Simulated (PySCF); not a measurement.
A geometry optimisation, step by step.

Species: WCp(NO)2H, C₅H₆N₂O₂W (singlet state).
Bonds: W1–C2, W1–C3, W1–C4, W1–C5, W1–C6, W1–N12, W1–N14, C2–C3, C2–C6, C3–C4, C4–C5, C5–C6, N12–O13, N14–O15. Hydrogens: H16 on W1; H7 on C2; H8 on C3; H9 on C4; H10 on C5; H11 on C6.

Method: PySCF, PBE0-D3(BJ)/def2-SVP geometry optimisation, gas phase, def2 core potentials past Kr; density fitting, grid level 1; the optimiser is geomeTRIC in internal coordinates, started from a GFN2-xTB structure with every atom displaced at random (about 0.03 Å). 10 of its 13 geometries are shown. The frame can shift and turn from step to step; on so coarse a grid that alone can change the energy by a few meV, and forces under 0.02 eV/Å are noise.

Step 0: E = -14156.9078 eV, largest atomic force 8.689 eV/Å
```
atom  x, y, z in Å  |  force x, y, z in eV/Å
W1     -0.001   -0.184   -0.888   -2.227   5.298   0.880
C2     -1.300    0.056    1.078    1.239   0.255   0.674
C3     -0.301    1.034    1.098    4.540   0.125   0.696
C4      1.096    0.368    1.117   -8.326  -2.428  -0.533
C5      0.726   -1.059    1.059    1.540   1.209   1.724
C6     -0.685   -1.196    1.085   -0.196  -2.133   0.588
H7     -2.307    0.262    1.255   -1.948   0.206  -0.137
H8     -0.334    2.121    1.262   -0.567  -0.280  -0.424
H9      1.962    0.830    1.340    3.402   1.592   0.356
H10     1.457   -1.829    1.295   -0.097  -0.359  -0.403
H11    -1.218   -2.163    1.234    0.424   0.682  -0.444
N12     1.390   -0.121   -1.956   -1.854  -0.876   0.597
O13     2.278   -0.009   -2.635    4.393   0.571  -2.938
N14    -0.828    1.140   -1.961    1.732  -2.587   1.177
O15    -1.200    2.002   -2.615   -0.786   1.355  -0.598
H16    -0.771   -1.286   -1.701   -1.270  -2.633  -1.216
```

Step 1: E = -14158.2101 eV, largest atomic force 1.897 eV/Å
```
atom  x, y, z in Å  |  force x, y, z in eV/Å
W1     -0.020   -0.144   -0.911    0.477   0.053  -1.836
C2     -1.280    0.079    1.134   -0.750   0.107   0.250
C3     -0.264    1.063    1.134    1.357  -0.808   0.245
C4      0.983    0.353    1.139   -0.220   0.180   0.536
C5      0.723   -1.058    1.120    0.208   0.498   0.846
C6     -0.687   -1.208    1.123    0.041  -0.220   0.240
H7     -2.338    0.294    1.287   -0.040  -0.133  -0.391
H8     -0.307    2.144    1.258   -0.391  -0.020  -0.258
H9      1.932    0.845    1.345    0.211  -0.142  -0.424
H10     1.462   -1.836    1.314   -0.055  -0.036  -0.356
H11    -1.207   -2.157    1.222   -0.131  -0.022  -0.237
N12     1.453   -0.099   -2.066   -1.354  -0.279   1.090
O13     2.399    0.011   -2.725    0.309   0.060  -0.161
N14    -0.799    1.119   -1.950    0.372  -0.341  -0.041
O15    -1.218    2.013   -2.552   -0.496   0.651  -0.277
H16    -0.867   -1.451   -1.806    0.460   0.451   0.774
```

Step 3: E = -14158.5455 eV, largest atomic force 0.891 eV/Å
```
atom  x, y, z in Å  |  force x, y, z in eV/Å
W1     -0.014   -0.103   -0.910   -0.210   0.617   0.348
C2     -1.276    0.074    1.119    0.119  -0.065   0.171
C3     -0.225    1.044    1.147   -0.320  -0.200   0.046
C4      1.007    0.346    1.173    0.471   0.083   0.205
C5      0.739   -1.054    1.175   -0.317   0.014   0.055
C6     -0.675   -1.217    1.134    0.074   0.130  -0.021
H7     -2.348    0.278    1.131    0.065   0.011  -0.077
H8     -0.354    2.126    1.174    0.011  -0.022  -0.047
H9      2.000    0.807    1.243   -0.212  -0.110  -0.092
H10     1.472   -1.854    1.255    0.038   0.000  -0.115
H11    -1.206   -2.168    1.128   -0.003   0.011  -0.024
N12     1.416   -0.099   -2.019    0.735  -0.100  -0.495
O13     2.395   -0.008   -2.650   -0.149  -0.049   0.110
N14    -0.818    1.159   -1.947   -0.340   0.199  -0.099
O15    -1.335    2.063   -2.477    0.160  -0.197   0.068
H16    -0.811   -1.427   -1.609   -0.122  -0.323  -0.034
```

Step 4: E = -14158.5731 eV, largest atomic force 0.550 eV/Å
```
atom  x, y, z in Å  |  force x, y, z in eV/Å
W1     -0.012   -0.086   -0.907    0.078   0.539   0.075
C2     -1.277    0.070    1.125    0.186  -0.078   0.081
C3     -0.228    1.038    1.161   -0.203  -0.006  -0.019
C4      1.013    0.348    1.188    0.015  -0.004   0.026
C5      0.736   -1.049    1.178   -0.088  -0.104  -0.016
C6     -0.674   -1.217    1.131   -0.013   0.035  -0.077
H7     -2.347    0.273    1.114   -0.006   0.035  -0.022
H8     -0.372    2.118    1.176    0.060   0.013   0.002
H9      2.004    0.802    1.236   -0.071  -0.008  -0.012
H10     1.470   -1.852    1.224    0.029  -0.003  -0.055
H11    -1.204   -2.168    1.103    0.021   0.009   0.009
N12     1.434   -0.095   -2.021    0.258  -0.064  -0.168
O13     2.418   -0.019   -2.646   -0.181  -0.044   0.128
N14    -0.832    1.172   -1.945   -0.140  -0.036   0.014
O15    -1.358    2.070   -2.474    0.106  -0.132   0.043
H16    -0.806   -1.439   -1.577   -0.050  -0.151  -0.010
```

Step 5: E = -14158.5841 eV, largest atomic force 0.220 eV/Å
```
atom  x, y, z in Å  |  force x, y, z in eV/Å
W1     -0.009   -0.067   -0.902    0.145   0.122   0.112
C2     -1.277    0.066    1.130    0.034  -0.068   0.010
C3     -0.234    1.036    1.175   -0.093   0.049  -0.021
C4      1.009    0.349    1.199   -0.057  -0.080  -0.061
C5      0.736   -1.050    1.170    0.021  -0.056  -0.025
C6     -0.672   -1.218    1.119   -0.035  -0.016  -0.063
H7     -2.345    0.270    1.105   -0.024   0.018   0.008
H8     -0.380    2.116    1.191    0.057   0.011   0.031
H9      1.997    0.803    1.238    0.043   0.048   0.029
H10     1.474   -1.850    1.188    0.006   0.011  -0.009
H11    -1.200   -2.169    1.073    0.004  -0.005   0.024
N12     1.444   -0.087   -2.014   -0.005  -0.030   0.005
O13     2.433   -0.029   -2.630   -0.043  -0.030   0.030
N14    -0.841    1.176   -1.940   -0.069  -0.006  -0.072
O15    -1.371    2.065   -2.477   -0.015   0.008  -0.028
H16    -0.798   -1.444   -1.557    0.030   0.026   0.028
```

Step 7: E = -14158.5958 eV, largest atomic force 0.240 eV/Å
```
atom  x, y, z in Å  |  force x, y, z in eV/Å
W1      0.001   -0.020   -0.891    0.032   0.005  -0.012
C2     -1.284    0.052    1.137   -0.066  -0.001  -0.053
C3     -0.250    1.028    1.210    0.115  -0.009   0.007
C4      0.999    0.344    1.219   -0.046   0.012  -0.052
C5      0.735   -1.054    1.144    0.029  -0.008  -0.015
C6     -0.673   -1.229    1.083    0.017  -0.015   0.003
H7     -2.353    0.257    1.105    0.006  -0.028   0.028
H8     -0.385    2.107    1.263   -0.023  -0.005   0.024
H9      1.982    0.807    1.273    0.021   0.013   0.038
H10     1.483   -1.845    1.121   -0.020  -0.015   0.035
H11    -1.193   -2.182    1.008   -0.013   0.002   0.013
N12     1.462   -0.063   -1.992   -0.193  -0.024   0.141
O13     2.457   -0.053   -2.597    0.121  -0.001  -0.087
N14    -0.855    1.189   -1.956    0.057  -0.042  -0.029
O15    -1.400    2.046   -2.528   -0.071   0.058  -0.045
H16    -0.760   -1.416   -1.533    0.033   0.060   0.004
```

Step 8: E = -14158.5990 eV, largest atomic force 0.107 eV/Å
```
atom  x, y, z in Å  |  force x, y, z in eV/Å
W1      0.005   -0.001   -0.889   -0.046   0.064  -0.044
C2     -1.287    0.046    1.137   -0.048   0.024  -0.045
C3     -0.254    1.022    1.226    0.083  -0.015   0.011
C4      0.994    0.339    1.227    0.038   0.036  -0.006
C5      0.734   -1.058    1.135    0.004  -0.003  -0.015
C6     -0.675   -1.233    1.068    0.030  -0.017   0.026
H7     -2.357    0.249    1.110    0.005  -0.026   0.020
H8     -0.386    2.101    1.300   -0.043  -0.007   0.005
H9      1.976    0.806    1.298   -0.009  -0.014   0.018
H10     1.483   -1.847    1.106   -0.019  -0.016   0.029
H11    -1.193   -2.186    0.986   -0.013   0.003  -0.003
N12     1.468   -0.052   -1.984   -0.079  -0.028   0.067
O13     2.464   -0.059   -2.589    0.069   0.005  -0.052
N14    -0.854    1.197   -1.970    0.042  -0.032   0.015
O15    -1.408    2.037   -2.558   -0.022   0.006  -0.014
H16    -0.743   -1.395   -1.536    0.009   0.019  -0.011
```

Step 9: E = -14158.6004 eV, largest atomic force 0.055 eV/Å
```
atom  x, y, z in Å  |  force x, y, z in eV/Å
W1      0.008    0.011   -0.889   -0.033   0.044  -0.005
C2     -1.290    0.044    1.135    0.004   0.020  -0.025
C3     -0.256    1.019    1.235    0.050  -0.012   0.009
C4      0.993    0.336    1.233    0.009   0.026   0.017
C5      0.731   -1.060    1.132   -0.007  -0.001  -0.012
C6     -0.677   -1.234    1.060    0.022  -0.012   0.028
H7     -2.360    0.245    1.111    0.002  -0.011   0.009
H8     -0.390    2.096    1.322   -0.033  -0.003  -0.006
H9      1.975    0.802    1.317   -0.016  -0.018   0.001
H10     1.479   -1.852    1.105   -0.010  -0.012   0.016
H11    -1.196   -2.187    0.973   -0.005   0.003  -0.012
N12     1.472   -0.046   -1.980    0.025  -0.021  -0.010
O13     2.467   -0.061   -2.587   -0.003   0.005  -0.001
N14    -0.849    1.202   -1.978   -0.004   0.011   0.004
O15    -1.408    2.032   -2.576    0.006  -0.015  -0.001
H16    -0.734   -1.379   -1.545   -0.008  -0.006  -0.013
```

Step 11: E = -14158.6009 eV, largest atomic force 0.032 eV/Å
```
atom  x, y, z in Å  |  force x, y, z in eV/Å
W1      0.012    0.019   -0.889    0.005  -0.002   0.010
C2     -1.292    0.044    1.130    0.010  -0.008  -0.004
C3     -0.257    1.016    1.240   -0.003   0.001   0.002
C4      0.991    0.332    1.242   -0.009   0.000   0.008
C5      0.726   -1.064    1.133   -0.006   0.002  -0.009
C6     -0.681   -1.235    1.054   -0.004  -0.001   0.009
H7     -2.362    0.244    1.107   -0.001   0.004  -0.001
H8     -0.396    2.093    1.332    0.002   0.001  -0.004
H9      1.973    0.792    1.336    0.002   0.000  -0.004
H10     1.470   -1.860    1.111    0.002   0.002   0.003
H11    -1.203   -2.186    0.959    0.001  -0.001  -0.008
N12     1.479   -0.043   -1.976    0.025   0.000  -0.020
O13     2.475   -0.061   -2.582   -0.019  -0.001   0.016
N14    -0.840    1.209   -1.983   -0.007   0.008   0.000
O15    -1.399    2.033   -2.590    0.007  -0.005   0.002
H16    -0.730   -1.366   -1.555   -0.006   0.001  -0.001
```

Step 12: E = -14158.6010 eV, largest atomic force under 0.02 eV/Å
```
atom  x, y, z in Å  |  force x, y, z in eV/Å
W1      0.014    0.021   -0.889    0.011  -0.012   0.004
C2     -1.294    0.044    1.127   -0.004  -0.008   0.001
C3     -0.258    1.015    1.241   -0.013   0.002   0.000
C4      0.989    0.329    1.246   -0.006  -0.006   0.001
C5      0.723   -1.066    1.133    0.002  -0.003  -0.005
C6     -0.684   -1.236    1.051   -0.004   0.007   0.002
H7     -2.364    0.246    1.102   -0.001   0.004  -0.002
H8     -0.398    2.092    1.333    0.007   0.001  -0.001
H9      1.972    0.788    1.341    0.004   0.003  -0.002
H10     1.466   -1.862    1.114    0.003   0.003   0.000
H11    -1.207   -2.185    0.952    0.002  -0.001  -0.003
N12     1.483   -0.043   -1.973   -0.003   0.003  -0.001
O13     2.480   -0.063   -2.577    0.000  -0.002   0.003
N14    -0.835    1.212   -1.984    0.002   0.001  -0.001
O15    -1.392    2.035   -2.593    0.000   0.004   0.000
H16    -0.730   -1.363   -1.557   -0.002   0.005   0.002
```

**Question.** Summarise the path.

**Answer.** The energy falls by 163.36 kJ/mol from step 0 to step 12; nine tenths of that is first reached at step 3. It falls at every step. The largest force goes from 8.689 to under 0.02 eV/Å. Among the bonds W1–C5 changes most, from 2.255 to 2.403 Å; the atoms move by 0.143 Å rms after alignment.

What follows is the cost of the whole optimisation. Time: 10 min of wall time; peak memory 0.87 GiB. Hardware: Intel Xeon Platinum 8259CL at 2.50 GHz, one thread, no GPU, on a shared host.
